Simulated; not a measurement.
def2 core potentials replace the inner electrons of Bi.

Species: C12H36Bi6 (charge 0, multiplicity 1).

Calculation: the program with B3LYP-D3(BJ)/def2-SVP. No frequencies were computed at this level.

Input:
```yaml
crystal:
  periodic: [false, false, false]
  atoms:
    - { symbol: C, position_ang: [2.122827, -0.152992, -4.838513] }
    - { symbol: H, position_ang: [2.399394, -0.306067, -3.802888] }
    - { symbol: H, position_ang: [2.537577, -0.955411, -5.435291] }
    - { symbol: H, position_ang: [2.534354, 0.787095, -5.179113] }
    - { symbol: C, position_ang: [-0.25426, 2.149052, -4.8664] }
    - { symbol: H, position_ang: [0.65962, 2.589935, -5.239965] }
    - { symbol: H, position_ang: [-1.088789, 2.527396, -5.443079] }
    - { symbol: H, position_ang: [-0.386142, 2.43258, -3.829749] }
    - { symbol: Bi, position_ang: [-0.143041, -0.117465, -5.074761] }
    - { symbol: C, position_ang: [-2.126103, 0.095066, -8.302189] }
    - { symbol: H, position_ang: [-2.558463, 0.987374, -7.867637] }
    - { symbol: H, position_ang: [-2.37373, 0.060533, -9.35554] }
    - { symbol: H, position_ang: [-2.542888, -0.774651, -7.813716] }
    - { symbol: C, position_ang: [0.270837, -2.150489, -8.234122] }
    - { symbol: H, position_ang: [-0.589572, -2.60835, -7.766329] }
    - { symbol: H, position_ang: [0.29449, -2.430098, -9.279703] }
    - { symbol: H, position_ang: [1.170499, -2.511655, -7.752294] }
    - { symbol: Bi, position_ang: [0.134933, 0.113607, -8.018944] }
    - { symbol: C, position_ang: [2.133377, -0.200348, 1.699741] }
    - { symbol: H, position_ang: [2.414134, -0.368655, 2.731872] }
    - { symbol: H, position_ang: [2.546079, -0.994119, 1.089869] }
    - { symbol: H, position_ang: [2.544384, 0.744297, 1.371232] }
    - { symbol: C, position_ang: [-0.248914, 2.102739, 1.725129] }
    - { symbol: H, position_ang: [0.686848, 2.546614, 1.414473] }
    - { symbol: H, position_ang: [-1.046845, 2.497845, 1.109088] }
    - { symbol: H, position_ang: [-0.439726, 2.366082, 2.757948] }
    - { symbol: Bi, position_ang: [-0.134241, -0.159614, 1.472957] }
    - { symbol: C, position_ang: [-2.131808, 0.19599, -1.697205] }
    - { symbol: H, position_ang: [-2.414387, 0.369752, -2.727945] }
    - { symbol: H, position_ang: [-2.541618, -0.750711, -1.373137] }
    - { symbol: H, position_ang: [-2.544019, 0.986123, -1.082302] }
    - { symbol: C, position_ang: [0.252004, -2.105466, -1.726536] }
    - { symbol: H, position_ang: [-0.682986, -2.549984, -1.414453] }
    - { symbol: H, position_ang: [0.441376, -2.368524, -2.759705] }
    - { symbol: H, position_ang: [1.051136, -2.500141, -1.111791] }
    - { symbol: Bi, position_ang: [0.135659, 0.156344, -1.470611] }
    - { symbol: C, position_ang: [2.126535, -0.090378, 8.296471] }
    - { symbol: H, position_ang: [2.558086, -0.980514, 7.85667] }
    - { symbol: H, position_ang: [2.541204, 0.781708, 7.810388] }
    - { symbol: H, position_ang: [2.377418, -0.060222, 9.349169] }
    - { symbol: C, position_ang: [-0.272122, 2.154211, 8.234426] }
    - { symbol: H, position_ang: [0.589028, 2.612052, 7.767976] }
    - { symbol: H, position_ang: [-1.171008, 2.515937, 7.751556] }
    - { symbol: H, position_ang: [-0.297065, 2.433549, 9.280065] }
    - { symbol: Bi, position_ang: [-0.135071, -0.11044, 8.019017] }
    - { symbol: C, position_ang: [-2.127323, 0.149412, 4.83923] }
    - { symbol: H, position_ang: [-2.403608, 0.304069, 3.803763] }
    - { symbol: H, position_ang: [-2.536738, -0.79247, 5.177409] }
    - { symbol: H, position_ang: [-2.544668, 0.949435, 5.437439] }
    - { symbol: C, position_ang: [0.254577, -2.146662, 4.869617] }
    - { symbol: H, position_ang: [-0.658365, -2.589873, 5.242739] }
    - { symbol: H, position_ang: [0.388313, -2.430569, 3.833314] }
    - { symbol: H, position_ang: [1.089735, -2.521895, 5.447417] }
    - { symbol: Bi, position_ang: [0.139174, 0.119266, 5.074641] }
basis:
  gaussian: { orbitals: def2-svp }
hamiltonian:
  xc: b3lyp
  dispersion: d3bj
relax:
  max_steps: 150
  f_tol: 0.02
scf:
  lower_state_search: light
```

Output:

```
[...]
relax step   2: F+E_penalty+E_count = -48081.00289795 eV  Δ(F+E_penalty+E_count) = -3.997e-2 eV  max|allowed force component| = 1.041e0 eV/Å  Δτ_max = 0.1924 Å  (32 SCF iters, accepted)
these checks for a lower state are left out or cut short: starts, cluster_reference, orbital_swaps, neighbouring_geometries, increment
6114 factors; integrals over basis functions are off by at most 4.0e-4 eV
mean field evaluation 32: about -48077.7376 eV, gradient 2.5e-5 eV
mean field -48077.73759398 eV, -1766.8242683177 hartree, gradient 2.6e-5 eV, S^2 0.000000; 0 other end points of the search recorded, 0 dependent functions left out
reference -48077.73825464 eV, -1766.8242925965 hartree; 123, 123 occupied and 381, 381 virtual orbitals, 6114 factors
relax step   3: F+E_penalty+E_count = -48081.28359543 eV  Δ(F+E_penalty+E_count) = -2.807e-1 eV  max|allowed force component| = 4.082e-1 eV/Å  Δτ_max = 0.1945 Å  (30 SCF iters, accepted)
these checks for a lower state are left out or cut short: starts, cluster_reference, orbital_swaps, neighbouring_geometries, increment
6114 factors; integrals over basis functions are off by at most 4.0e-4 eV
mean field -48077.81233128 eV, -1766.8270148628 hartree, gradient 2.2e-5 eV, S^2 0.000000; 0 other end points of the search recorded, 0 dependent functions left out
reference -48077.81299650 eV, -1766.8270393094 hartree; 123, 123 occupied and 381, 381 virtual orbitals, 6114 factors
relax step   4: F+E_penalty+E_count = -48081.32772767 eV  Δ(F+E_penalty+E_count) = -4.413e-2 eV  max|allowed force component| = 9.479e-2 eV/Å  Δτ_max = 0.0943 Å  (30 SCF iters, accepted)
these checks for a lower state are left out or cut short: starts, cluster_reference, orbital_swaps, neighbouring_geometries, increment
6114 factors; integrals over basis functions are off by at most 4.1e-4 eV
mean field -48077.84246821 eV, -1766.8281223745 hartree, gradient 1.2e-5 eV, S^2 0.000000; 0 other end points of the search recorded, 0 dependent functions left out
reference -48077.84314043 eV, -1766.8281470784 hartree; 123, 123 occupied and 381, 381 virtual orbitals, 6114 factors
relax step   5: F+E_penalty+E_count = -48081.32778139 eV  Δ(F+E_penalty+E_count) = -5.372e-5 eV  max|allowed force component| = 2.573e-1 eV/Å  Δτ_max = 0.1432 Å  (29 SCF iters, accepted)
these checks for a lower state are left out or cut short: starts, cluster_reference, orbital_swaps, neighbouring_geometries, increment
6114 factors; integrals over basis functions are off by at most 4.0e-4 eV
mean field -48077.87111213 eV, -1766.8291750192 hartree, gradient 1.6e-5 eV, S^2 0.000000; 0 other end points of the search recorded, 0 dependent functions left out
reference -48077.87178618 eV, -1766.8291997900 hartree; 123, 123 occupied and 381, 381 virtual orbitals, 6114 factors
relax step   6: F+E_penalty+E_count = -48081.35165442 eV  Δ(F+E_penalty+E_count) = -2.387e-2 eV  max|allowed force component| = 9.774e-2 eV/Å  Δτ_max = 0.0396 Å  (32 SCF iters, accepted)
these checks for a lower state are left out or cut short: starts, cluster_reference, orbital_swaps, neighbouring_geometries, increment
6114 factors; integrals over basis functions are off by at most 4.0e-4 eV
mean field -48077.89256102 eV, -1766.8299632515 hartree, gradient 1.7e-5 eV, S^2 0.000000; 0 other end points of the search recorded, 0 dependent functions left out
reference -48077.89323690 eV, -1766.8299880895 hartree; 123, 123 occupied and 381, 381 virtual orbitals, 6114 factors
relax step   7: F+E_penalty+E_count = -48081.36329669 eV  Δ(F+E_penalty+E_count) = -1.164e-2 eV  max|allowed force component| = 9.551e-3 eV/Å  Δτ_max = 0.0773 Å  (32 SCF iters, accepted)
these checks for a lower state are left out or cut short: starts, cluster_reference, orbital_swaps, neighbouring_geometries, increment
6114 factors; integrals over basis functions are off by at most 4.0e-4 eV
mean field evaluation 64: about -48077.9225 eV, gradient 2.8e-1 eV
mean field -48077.92295664 eV, -1766.8310802697 hartree, gradient 7.9e-6 eV, S^2 0.000000; 0 other end points of the search recorded, 0 dependent functions left out
reference -48077.92363421 eV, -1766.8311051700 hartree; 123, 123 occupied and 381, 381 virtual orbitals, 6114 factors
relax step   8: F+E_penalty+E_count = -48081.36694324 eV  Δ(F+E_penalty+E_count) = -3.647e-3 eV  max|allowed force component| = 9.883e-2 eV/Å  Δτ_max = 0.1427 Å  (31 SCF iters, accepted)
these checks for a lower state are left out or cut short: starts, cluster_reference, orbital_swaps, neighbouring_geometries, increment
6114 factors; integrals over basis functions are off by at most 4.0e-4 eV
mean field -48077.92863235 eV, -1766.8312888486 hartree, gradient 9.3e-6 eV, S^2 0.000000; 0 other end points of the search recorded, 0 dependent functions left out
reference -48077.92931038 eV, -1766.8313137655 hartree; 123, 123 occupied and 381, 381 virtual orbitals, 6114 factors
relax step   9: F+E_penalty+E_count = -48081.37061895 eV  Δ(F+E_penalty+E_count) = -3.676e-3 eV  max|allowed force component| = 5.155e-2 eV/Å  Δτ_max = 0.0209 Å  (33 SCF iters, accepted)
these checks for a lower state are left out or cut short: starts, cluster_reference, orbital_swaps, neighbouring_geometries, increment
6114 factors; integrals over basis functions are off by at most 4.0e-4 eV
mean field -48077.93309190 eV, -1766.8314527336 hartree, gradient 8.4e-6 eV, S^2 0.000000; 0 other end points of the search recorded, 0 dependent functions left out
reference -48077.93377070 eV, -1766.8314776792 hartree; 123, 123 occupied and 381, 381 virtual orbitals, 6114 factors
relax step  10: F+E_penalty+E_count = -48081.37209769 eV  Δ(F+E_penalty+E_count) = -1.479e-3 eV  max|allowed force component| = 4.030e-3 eV/Å  Δτ_max = 0.0199 Å  (32 SCF iters, accepted)
these checks for a lower state are left out or cut short: starts, cluster_reference, orbital_swaps, neighbouring_geometries, increment
6114 factors; integrals over basis functions are off by at most 4.0e-4 eV
mean field -48077.93561374 eV, -1766.8315454099 hartree, gradient 8.5e-6 eV, S^2 0.000000; 0 other end points of the search recorded, 0 dependent functions left out
reference -48077.93629308 eV, -1766.8315703749 hartree; 123, 123 occupied and 381, 381 virtual orbitals, 6114 factors
relax step  11: F+E_penalty+E_count = -48081.37241489 eV  Δ(F+E_penalty+E_count) = -3.172e-4 eV  max|allowed force component| = 1.027e-2 eV/Å  Δτ_max = 0.0224 Å  (31 SCF iters, accepted)
these checks for a lower state are left out or cut short: starts, cluster_reference, orbital_swaps, neighbouring_geometries, increment
6114 factors; integrals over basis functions are off by at most 4.0e-4 eV
mean field evaluation 96: about -48077.9386 eV, gradient 1.0e-5 eV
mean field -48077.93855110 eV, -1766.8316533559 hartree, gradient 1.0e-5 eV, S^2 0.000000; 0 other end points of the search recorded, 0 dependent functions left out
reference -48077.93923112 eV, -1766.8316783461 hartree; 123, 123 occupied and 381, 381 virtual orbitals, 6114 factors
relax step  12: F+E_penalty+E_count = -48081.37233461 eV  Δ(F+E_penalty+E_count) = +8.028e-5 eV  max|allowed force component| = 3.262e-2 eV/Å  Δτ_max = 0.0263 Å  (31 SCF iters, rejected (line search))
these checks for a lower state are left out or cut short: starts, cluster_reference, orbital_swaps, neighbouring_geometries, increment
6114 factors; integrals over basis functions are off by at most 4.0e-4 eV
mean field -48077.93596449 eV, -1766.8315582995 hartree, gradient 2.1e-5 eV, S^2 0.000000; 0 other end points of the search recorded, 0 dependent functions left out
reference -48077.93664406 eV, -1766.8315832734 hartree; 123, 123 occupied and 381, 381 virtual orbitals, 6114 factors
relax step  13: F+E_penalty+E_count = -48081.37257937 eV  Δ(F+E_penalty+E_count) = -1.645e-4 eV  max|allowed force component| = 4.314e-3 eV/Å  Δτ_max = 0.0129 Å  (24 SCF iters, accepted)
6114 factors; integrals over basis functions are off by at most 4.0e-4 eV
mean field -48077.93596449 eV, -1766.8315582995 hartree, gradient 2.1e-5 eV, S^2 0.000000; 1 other end points of the search recorded, 0 dependent functions left out
reference -48077.93664406 eV, -1766.8315832734 hartree; 123, 123 occupied and 381, 381 virtual orbitals, 6114 factors
Total energy: -48081.37325894 eV, -1766.9578765408 hartree
Atom 0 at     2.318153     0.005694    -5.090057 Å, force     0.002072    -0.002886    -0.001804 eV/Å
Atom 1 at     2.593928     0.196156    -4.043522 Å, force     0.000508     0.000544     0.000241 eV/Å
Atom 2 at     2.683158    -0.985060    -5.395767 Å, force    -0.002163     0.001824     0.001284 eV/Å
Atom 3 at     2.749138     0.780584    -5.738116 Å, force     0.000000     0.000548     0.001327 eV/Å
Atom 4 at    -0.075251     2.347465    -5.102804 Å, force    -0.002143     0.002129    -0.001027 eV/Å
Atom 5 at     0.691334     2.791902    -5.751635 Å, force     0.000458    -0.000083     0.001580 eV/Å
Atom 6 at    -1.073091     2.689257    -5.412312 Å, force     0.002542    -0.001761     0.001525 eV/Å
Atom 7 at     0.106877     2.632508    -4.057221 Å, force     0.000700     0.000226    -0.000736 eV/Å
Atom 8 at     0.018367     0.048489    -5.258010 Å, force    -0.000467     0.000209    -0.002748 eV/Å
Atom 9 at    -2.184130     0.080451    -8.452962 Å, force    -0.000787    -0.002235    -0.000275 eV/Å
Atom 10 at    -2.580376     1.062193    -8.157284 Å, force     0.000157     0.000897     0.000397 eV/Å
Atom 11 at    -2.461405    -0.129264    -9.495790 Å, force    -0.000330     0.000233     0.000202 eV/Å
Atom 12 at    -2.590186    -0.700277    -7.795530 Å, force     0.000877     0.000333     0.000640 eV/Å
Atom 13 at     0.267511    -2.190522    -8.401736 Å, force    -0.001445    -0.000814    -0.000265 eV/Å
Atom 14 at    -0.498894    -2.641415    -7.756761 Å, force     0.000329     0.000744     0.000620 eV/Å
Atom 15 at     0.109737    -2.504711    -9.443223 Å, force     0.000250    -0.000217     0.000048 eV/Å
Atom 16 at     1.267551    -2.504115    -8.070300 Å, force     0.001004     0.000457     0.000384 eV/Å
Atom 17 at     0.118993     0.111324    -8.285470 Å, force    -0.000719     0.000152     0.004314 eV/Å
Atom 18 at     2.265709    -0.073647     1.661761 Å, force     0.002601    -0.003196    -0.002679 eV/Å
Atom 19 at     2.550780     0.117485     2.705736 Å, force    -0.000903     0.000418    -0.001209 eV/Å
Atom 20 at     2.636828    -1.060330     1.350247 Å, force    -0.001094     0.002551     0.001860 eV/Å
Atom 21 at     2.682728     0.706457     1.010721 Å, force    -0.000842     0.000048     0.001291 eV/Å
Atom 22 at    -0.148285     2.245087     1.684100 Å, force    -0.003397     0.002685    -0.002774 eV/Å
Atom 23 at     0.607478     2.699079     1.029074 Å, force    -0.000155    -0.001129     0.001524 eV/Å
Atom 24 at    -1.152334     2.578937     1.386199 Å, force     0.002554    -0.001218     0.002092 eV/Å
Atom 25 at     0.042323     2.528262     2.728681 Å, force     0.000147    -0.000653    -0.001156 eV/Å
Atom 26 at    -0.035864    -0.052407     1.517192 Å, force     0.000862     0.000716     0.000562 eV/Å
Atom 27 at    -2.267404     0.070985    -1.661215 Å, force    -0.002777     0.003321     0.002739 eV/Å
Atom 28 at    -2.552472    -0.120032    -2.705213 Å, force     0.000922    -0.000424     0.001286 eV/Å
Atom 29 at    -2.683508    -0.709780    -1.010375 Å, force     0.000883     0.000006    -0.001399 eV/Å
Atom 30 at    -2.639470     1.057174    -1.349243 Å, force     0.001175    -0.002701    -0.001968 eV/Å
Atom 31 at     0.148877    -2.245343    -1.684521 Å, force     0.003495    -0.002515     0.003019 eV/Å
Atom 32 at    -0.606272    -2.700236    -1.029421 Å, force     0.000001     0.001003    -0.001473 eV/Å
Atom 33 at    -0.041695    -2.528487    -2.729112 Å, force    -0.000197     0.000678     0.000933 eV/Å
Atom 34 at     1.153326    -2.578256    -1.386935 Å, force    -0.002467     0.001203    -0.002087 eV/Å
Atom 35 at     0.034213     0.051994    -1.517035 Å, force    -0.000881    -0.000698    -0.000619 eV/Å
Atom 36 at     2.184196    -0.077494     8.450898 Å, force     0.000761     0.002195     0.000270 eV/Å
Atom 37 at     2.580338    -1.059101     8.154639 Å, force    -0.000124    -0.000958    -0.000418 eV/Å
Atom 38 at     2.589450     0.703441     7.793217 Å, force    -0.000859    -0.000307    -0.000678 eV/Å
Atom 39 at     2.462468     0.132076     9.493487 Å, force     0.000317    -0.000214    -0.000115 eV/Å
Atom 40 at    -0.267915     2.193015     8.401666 Å, force     0.001392     0.000820     0.000260 eV/Å
Atom 41 at     0.497597     2.643942     7.755658 Å, force    -0.000276    -0.000741    -0.000638 eV/Å
Atom 42 at    -1.268423     2.506364     8.071418 Å, force    -0.001013    -0.000455    -0.000389 eV/Å
Atom 43 at    -0.108912     2.507423     9.442899 Å, force    -0.000232     0.000195     0.000014 eV/Å
Atom 44 at    -0.119085    -0.108821     8.285617 Å, force     0.000717    -0.000122    -0.004311 eV/Å
Atom 45 at    -2.320322    -0.009949     5.090735 Å, force    -0.002099     0.002877     0.001785 eV/Å
Atom 46 at    -2.595877    -0.201841     4.044404 Å, force    -0.000484    -0.000576    -0.000234 eV/Å
Atom 47 at    -2.749199    -0.785445     5.739465 Å, force    -0.000015    -0.000543    -0.001310 eV/Å
Atom 48 at    -2.687725     0.980110     5.395827 Å, force     0.002165    -0.001841    -0.001250 eV/Å
Atom 49 at     0.078931    -2.345726     5.104068 Å, force     0.002235    -0.002065     0.000943 eV/Å
Atom 50 at    -0.686472    -2.791774     5.753187 Å, force    -0.000493     0.000106    -0.001532 eV/Å
Atom 51 at    -0.102581    -2.631755     4.058649 Å, force    -0.000719    -0.000297     0.000666 eV/Å
Atom 52 at     1.077661    -2.684854     5.413635 Å, force    -0.002529     0.001762    -0.001491 eV/Å
Atom 53 at    -0.020404    -0.046907     5.258088 Å, force     0.000486    -0.000229     0.002780 eV/Å
Dipole moment:    -0.000109     0.000085     0.000023 e Å
```

Cost: roughly 80 core-minutes.
